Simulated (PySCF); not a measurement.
Geometry:
```tsv
atom	x (Å)	y (Å)	z (Å)
C1	2.367	-0.516	-0.416
C2	1.724	-0.055	0.873
S3	0.362	1.178	0.535
O4	0.803	1.911	-0.655
C5	-0.932	-0.045	-0.061
C6	-1.630	-0.611	1.160
C7	-1.872	0.719	-0.973
H8	1.777	-1.289	-0.905
H9	2.447	0.338	-1.089
H10	3.364	-0.911	-0.235
H11	2.438	0.493	1.488
H12	1.297	-0.864	1.459
H13	-0.416	-0.824	-0.624
H14	-0.939	-1.158	1.798
H15	-2.071	0.194	1.744
H16	-2.425	-1.292	0.860
H17	-2.562	0.043	-1.474
H18	-1.295	1.252	-1.726
H19	-2.447	1.447	-0.403
```

Geometry: GFN2-xTB; GIAO shifts from PySCF 2.14, gas phase, non-relativistic, averaged over equivalent atoms.

At wB97X/def2-SVP (162 basis functions, 14 s wall time on 1 thread of an AMD EPYC 9R45 96-Core, shared host):
```csv
atoms,δ (ppm)
C5,50.0
C2,42.2
C6,16.6
C7,15.9
C1,0.1
O4,21.7
H11,2.44
H13,2.38
H12,1.98
H8/H9/H10,1.19
H17/H18/H19,1.18
H14/H15/H16,0.85
```

Scale: TMS for ¹³C (σref 198.68) and ¹H (σref 31.91); ¹⁷O (σref 345.45) vs H2O (reference shieldings calculated alike).

Q: Predict the values at PW91/cc-pVDZ on the same geometry.

A: 
| atoms | δ at PW91/cc-pVDZ | change |
| --- | --- | --- |
| C5 | 56.0 | +6.0 |
| C2 | 47.1 | +4.9 |
| C6 | 18.4 | +1.8 |
| C7 | 17.8 | +1.9 |
| C1 | 0.6 | +0.5 |
| O4 | 58.9 | +37.2 |
| H11 | 2.43 | -0.01 |
| H13 | 2.58 | +0.20 |
| H12 | 2.28 | +0.30 |
| H8/H9/H10 | 1.15 | -0.04 |
| H17/H18/H19 | 1.15 | -0.03 |
| H14/H15/H16 | 0.93 | +0.08 |

References, each an isolated molecule treated in the same way: ¹³C (194.62 ppm) and ¹H (31.64 ppm) vs TMS; ¹⁷O (343.61 ppm) vs H2O.

The largest change is at O4 (S=O oxygen). Cost: 162 basis functions, 22 s wall time on 1 thread of an AMD EPYC 9R45 96-Core, shared host. The order of the carbon signals is the same at both levels.

Experimental scales use liquid or dissolved standards, which lie at an offset from isolated H2O (liquid H2O: subtract about 36 ppm).
